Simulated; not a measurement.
The neptunium ion Np27+, configuration [Kr] 4d10 4f14 5s2 5p4.

Method: scalar-relativistic Kohn-Sham, BLYP, spin-polarised, spherical densities, finite nucleus; open shells are filled with parallel spins first (spin-orbit coupling, left out, can overturn this in heavy ions); Fermi nuclear charge, rms radius 5.7436 fm; computed with a radial shooting solver on a logarithmic mesh with Libxc functionals.

Energy parts (hartree):
total: -28451.0544
kinetic: 33616.4331
electron-nucleus: -70377.7278
Hartree: 8764.6296
exchange-correlation: -454.3893

Orbitals (lengths in bohr, moments of r in powers of bohr; <r^-3> diverges for s and p1/2; r(max) is where P^2 peaks):
orbital,occ.,eigenvalue (hartree),r(max),<r^-3>,<r>
1s up,1,-4401.207,0.007972,-,0.01344
1s down,1,-4401.182,0.007972,-,0.01344
2s up,1,-848.0169,0.04751,-,0.05639
2s down,1,-848.0039,0.04751,-,0.05639
2p up,3,-707.0099,0.04070,49770,0.05267
2p down,3,-706.9902,0.04070,49770,0.05267
3s up,1,-234.1562,0.1345,-,0.1454
3s down,1,-234.1406,0.1345,-,0.1454
3p up,3,-195.0679,0.1374,12150,0.1498
3p down,3,-195.0507,0.1374,12150,0.1498
3d up,5,-161.6840,0.1123,1339,0.1362
3d down,5,-161.6672,0.1123,1339,0.1362
4s up,1,-78.63846,0.2985,-,0.3130
4s down,1,-78.61062,0.2985,-,0.3130
4p up,3,-65.76795,0.3190,3266,0.3366
4p down,3,-65.73817,0.3190,3266,0.3365
4d up,5,-53.02003,0.3211,331.5,0.3472
4d down,5,-52.98630,0.3211,331.8,0.3469
4f up,7,-39.63821,0.2766,75.81,0.3379
4f down,7,-39.60227,0.2766,75.96,0.3375
5s up,1,-35.27940,0.6006,-,0.6131
5s down,1,-35.11807,0.5996,-,0.6123
5p up,3,-30.73405,0.6549,986.8,0.6671
5p down,1,-30.56049,0.6540,989.9,0.6668

The highest occupied level is 5p down at -831.59 eV. Spin moment in Bohr magnetons: 2. The density falls to 0.001 e/bohr^3 at r = 1.48 bohr. The electron density at the nucleus is 7.471e+06 e/bohr^3 (large components only).

The calculation behind this took 0.27 s of wall time on one thread (processor not recorded).
